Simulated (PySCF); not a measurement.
NICS in isomers of C9H7N3.

NICS is the negative of the GIAO shielding at a point without a nucleus: at the ring centre (0) and 1 Å above and below it (1); zz is the component along the ring normal. Level: GIAO PBE0/pcSseg-1 (PySCF, non-relativistic, gas phase) on the GFN2-xTB geometries, one conformer each. Atom numbers follow the mapped SMILES.

Question: Order these rings by mean NICS(1)zz, lowest (most negative) first (ppm).
A. ring C5–C6–C7–N8–N9–N10 in `[cH:1]1[cH:2][cH:3][c:4](-[c:5]2[cH:6][cH:7][n:8][n:9][n:10]2)[cH:11][cH:12]1`
B. ring C5–N6–C7–N8–C9–N10 in `[cH:1]1[cH:2][cH:3][c:4](-[c:5]2[n:6][cH:7][n:8][cH:9][n:10]2)[cH:11][cH:12]1`
C. ring C5–C6–N7–N8–N9–C10 in `[cH:1]1[cH:2][cH:3][c:4](-[c:5]2[cH:6][n:7][n:8][n:9][cH:10]2)[cH:11][cH:12]1`
D. ring C7–C8–C9–C10–C11–C12 in `[CH3:1][n:2]1[n:3][c:4]([C:5]#[N:6])[c:7]2[cH:8][cH:9][cH:10][cH:11][c:12]12`
E. ring C1–C2–C3–C4–C11–C12 in `[cH:1]1[cH:2][cH:3][c:4](-[c:5]2[cH:6][n:7][cH:8][n:9][n:10]2)[cH:11][cH:12]1`

Answer: D (-30.1), C (-26.9), E (-25.7), A (-23.3), B (-20.5).

```json
{"SMILES": "Cn1nc(C#N)c2ccccc21", "ring": "6-membered carbocycle; formal bonds all aromatic", "NICS(0)": "-10.4", "NICS(1)": "-12.2", "NICS(1)zz": "-30.1", "HOMA": "0.94", "rms pucker (Å)": "0.00", "ring atoms with four or more neighbours": "0"}
{"SMILES": "c1ccc(-c2cnnnc2)cc1", "ring": "6-membered ring with 3 N; formal bonds all aromatic", "NICS(0)": "-4.0", "NICS(1)": "-11.0", "NICS(1)zz": "-26.9", "HOMA": "0.97", "rms pucker (Å)": "0.01", "ring atoms with four or more neighbours": "0"}
{"SMILES": "c1ccc(-c2cncnn2)cc1", "ring": "6-membered carbocycle; formal bonds all aromatic", "NICS(0)": "-6.8", "NICS(1)": "-10.2", "NICS(1)zz": "-25.7", "HOMA": "0.99", "rms pucker (Å)": "0.00", "ring atoms with four or more neighbours": "0"}
{"SMILES": "c1ccc(-c2ccnnn2)cc1", "ring": "6-membered ring with 3 N; formal bonds all aromatic", "NICS(0)": "-2.2", "NICS(1)": "-10.0", "NICS(1)zz": "-23.3", "HOMA": "0.97", "rms pucker (Å)": "0.00", "ring atoms with four or more neighbours": "0"}
{"SMILES": "c1ccc(-c2ncncn2)cc1", "ring": "6-membered ring with 3 N; formal bonds all aromatic", "NICS(0)": "-2.5", "NICS(1)": "-8.7", "NICS(1)zz": "-20.5", "HOMA": "0.99", "rms pucker (Å)": "0.00", "ring atoms with four or more neighbours": "0"}
```

NICS(0) gives another order. The isotropic NICS(1) gives the same order. HOMA uses Krygowski's 1993 parameters. NICS(1) and NICS(1)zz are means over the two faces.

Cost: 5 timed runs behind this (PBE0/pcSseg-1 NMR shielding; inputs of 19 atoms) took 37 to 96 s of wall time each (median 58 s), on one thread of Arm Neoverse V1 or Arm Neoverse V2 (where recorded). Some hosts were shared with other jobs.
